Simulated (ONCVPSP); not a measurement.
**Configuration tests for Hg (Z = 80) (ONCV)**

```
Element                 : mercury
Generator               : ONCVPSP 4.0.1
Type                    : optimised norm-conserving Vanderbilt (ONCV)
Functional              : PBE
Relativity              : scalar-relativistic
Frozen core             : [Kr] 4d10
Valence charge          : 34
Reference configuration : 4f14 5s2 5p6 5d10 6s1.75 6p0.25
Partial waves           : 5s+6s: rc 1.75 bohr, ncon 3, nbas 8, qcut 9 1/bohr, 2 projectors; 5p+6p: rc 1.40 bohr, ncon 4, nbas 8, qcut 8.7 1/bohr, 2 projectors; 5d: rc 2.10 bohr, ncon 4, nbas 9, qcut 8.2 1/bohr, 2 projectors, debl 3 Ha; 4f: rc 0.75 bohr, ncon 4, nbas 8, qcut 27.1 1/bohr, 1 projector
Local potential         : polynomial inside 0.60 bohr (lpopt 5, dvloc0 0 Ha)
Core correction         : Teter function, fcfact 3, rcfact 1.7
```

Energies are relative to the spin-unpolarised reference configuration 4f14 5s2 5p6 5d10 6s1.75 6p0.25; without spin polarisation the order of configurations can differ from experiment. Not all tests gave a result: 1 of 4 tests not solved or not reliable.

```csv
valence configuration,charge,ΔE all-electron (eV),error AE − PS (meV)
4f14 5s2 5p6 5d10 6s2 6p0,0,-1.456,+0.4
4f14 5s2 5p6 5d10 6s1 6p0,+1,9.232,-4.4
4f14 5s2 5p6 5d10 6s1.5 6p0,+0.5,2.901,-1.2
```

Note: ghosts flagged at negative energy: s at -711.5 eV, p at -184.2 eV; GHOST(+) flagged for d at 406.9 eV. A true bound ghost makes a file unfit for plane-wave use.

The ONCVPSP run behind this took 4.9 s (wall time) on one thread (processor not recorded).
